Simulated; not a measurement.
Molecule: NaOH, net charge 0, triplet state. 
Coordinates optimised at B3LYP-D3(BJ)/def2-TZVP:
```xyz
3

Na    -0.9453    -0.3741    -0.7251
O      1.1590     0.3483     0.8812
H      1.1264     1.3288     0.9262
```
Charge 0, spin multiplicity 3.

Basis-set convergence of Hartree-Fock and CCSD correlation energies (hartree) with the program. Frozen core in correlated methods unless marked; unrestricted references for open shells; no spin-orbit coupling. No relativistic terms.

```json
[
 {"basis": "def2-SVP", "functions": "34", "E(HF)": "-237.12185", "E(corr, CCSD)": "-0.16647"},
 {"basis": "def2-TZVPP", "functions": "77", "E(HF)": "-237.27650", "E(corr, CCSD)": "-0.21481"},
 {"basis": "def2-QZVPP", "functions": "145", "E(HF)": "-237.28681", "E(corr, CCSD)": "-0.23124"}
]
```

Question: Extrapolate the correlation energy of the two largest sets (X = 3 and 4) as X^-3.

Answer: E(corr) = (64·(-0.23124) - 27·(-0.21481))/37 = -0.2432 Eh, an estimate of the basis-set limit. The largest set recovers 95.1 % of it.
